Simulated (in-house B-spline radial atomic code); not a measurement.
The outermost shell (largest non-relativistic mean radius) with and without relativity; Dirac values are averaged over j. Computed with a B-spline radial code for spherical atoms: non-relativistic Hartree-Fock and Dirac-Hartree-Fock, averages of the configuration (point nuclei without relativity, finite nuclei with it).

For ions that NIST doesn't list, the configuration is carried over from the isoelectronic series.

```json
{"ion": "Ne2+", "configuration": "[He] 2s2 2p4", "outermost shell": "2s", "radius non-relativistic (bohr)": "0.82785", "radius Dirac (bohr)": "0.82649", "radius change (%)": "-0.16358", "level non-relativistic (eV)": "-92.883", "level Dirac (eV)": "-93.058", "spin-orbit splitting (eV)": "-"}
{"ion": "Ni2+", "configuration": "[Ar] 3d8", "outermost shell": "3d", "radius non-relativistic (bohr)": "0.94582", "radius Dirac (bohr)": "0.95012", "radius change (%)": "0.45466", "level non-relativistic (eV)": "-38.322", "level Dirac (eV)": "-38.031", "spin-orbit splitting (eV)": "0.27476"}
{"ion": "Ga2+", "configuration": "[Ar] 3d10 4s1", "outermost shell": "4s", "radius non-relativistic (bohr)": "2.1787", "radius Dirac (bohr)": "2.1471", "radius change (%)": "-1.4497", "level non-relativistic (eV)": "-29.269", "level Dirac (eV)": "-29.728", "spin-orbit splitting (eV)": "-"}
{"ion": "Se2+", "configuration": "[Ar] 3d10 4s2 4p2", "outermost shell": "?", "radius non-relativistic (bohr)": "?", "radius Dirac (bohr)": "?", "radius change (%)": "?", "level non-relativistic (eV)": "?", "level Dirac (eV)": "?", "spin-orbit splitting (eV)": "?"}
{"ion": "Pd2+", "configuration": "[Kr] 4d8", "outermost shell": "4d", "radius non-relativistic (bohr)": "1.3496", "radius Dirac (bohr)": "1.361", "radius change (%)": "0.84339", "level non-relativistic (eV)": "-34.684", "level Dirac (eV)": "-34.151", "spin-orbit splitting (eV)": "0.56297"}
{"ion": "Cd2+", "configuration": "[Kr] 4d10", "outermost shell": "4d", "radius non-relativistic (bohr)": "1.2309", "radius Dirac (bohr)": "1.2405", "radius change (%)": "0.78125", "level non-relativistic (eV)": "-38.677", "level Dirac (eV)": "-38.068", "spin-orbit splitting (eV)": "0.80101"}
{"ion": "Ba2+", "configuration": "[Kr] 4d10 5s2 5p6", "outermost shell": "5p", "radius non-relativistic (bohr)": "1.9262", "radius Dirac (bohr)": "1.9028", "radius change (%)": "-1.2135", "level non-relativistic (eV)": "-35.971", "level Dirac (eV)": "-36.227", "spin-orbit splitting (eV)": "2.303"}
{"ion": "W2+", "configuration": "[Xe] 4f14 5d4", "outermost shell": "?", "radius non-relativistic (bohr)": "?", "radius Dirac (bohr)": "?", "radius change (%)": "?", "level non-relativistic (eV)": "?", "level Dirac (eV)": "?", "spin-orbit splitting (eV)": "?"}
{"ion": "Pb2+", "configuration": "[Xe] 4f14 5d10 6s2", "outermost shell": "6s", "radius non-relativistic (bohr)": "2.5062", "radius Dirac (bohr)": "2.2338", "radius change (%)": "-10.869", "level non-relativistic (eV)": "-26.317", "level Dirac (eV)": "-30.173", "spin-orbit splitting (eV)": "-"}
{"ion": "Fr2+", "configuration": "[Xe] 4f14 5d10 6s2 6p5", "outermost shell": "6p", "radius non-relativistic (bohr)": "2.2234", "radius Dirac (bohr)": "2.1466", "radius change (%)": "-3.4554", "level non-relativistic (eV)": "-30.891", "level Dirac (eV)": "-31.722", "spin-orbit splitting (eV)": "5.5314"}
{"ion": "No2+", "configuration": "[Rn] 5f14", "outermost shell": "6p", "radius non-relativistic (bohr)": "1.6898", "radius Dirac (bohr)": "1.5377", "radius change (%)": "-9.001", "level non-relativistic (eV)": "-42.476", "level Dirac (eV)": "-49.247", "spin-orbit splitting (eV)": "18.584"}
{"ion": "Sg2+", "configuration": "[Rn] 5f14 6d3 7s1", "outermost shell": "?", "radius non-relativistic (bohr)": "?", "radius Dirac (bohr)": "?", "radius change (%)": "?", "level non-relativistic (eV)": "?", "level Dirac (eV)": "?", "spin-orbit splitting (eV)": "?"}
{"ion": "Cn2+", "configuration": "[Rn] 5f14 6d9 7s1", "outermost shell": "7s", "radius non-relativistic (bohr)": "2.9597", "radius Dirac (bohr)": "2.2547", "radius change (%)": "-23.82", "level non-relativistic (eV)": "-22.023", "level Dirac (eV)": "-31.347", "spin-orbit splitting (eV)": "-"}
```

Fill in the row of Se2+.

outermost shell: 4p; radius non-relativistic (bohr): 2.0139; radius Dirac (bohr): 2.0054; radius change (%): -0.42343; level non-relativistic (eV): -30.512; level Dirac (eV): -30.56; spin-orbit splitting (eV): 0.49565.

Fill in the row of W2+.

outermost shell: 5d; radius non-relativistic (bohr): 1.8249; radius Dirac (bohr): 1.8645; radius change (%): 2.1735; level non-relativistic (eV): -25.717; level Dirac (eV): -24.76; spin-orbit splitting (eV): 0.7263.

Fill in the row of Sg2+.

outermost shell: 7s; radius non-relativistic (bohr): 3.3598; radius Dirac (bohr): 2.7435; radius change (%): -18.341; level non-relativistic (eV): -19.252; level Dirac (eV): -24.379.

Timing: 26 timed runs behind this took 0.03 to 2.2 s of wall time each (median 0.48 s), on one thread (processor not recorded).
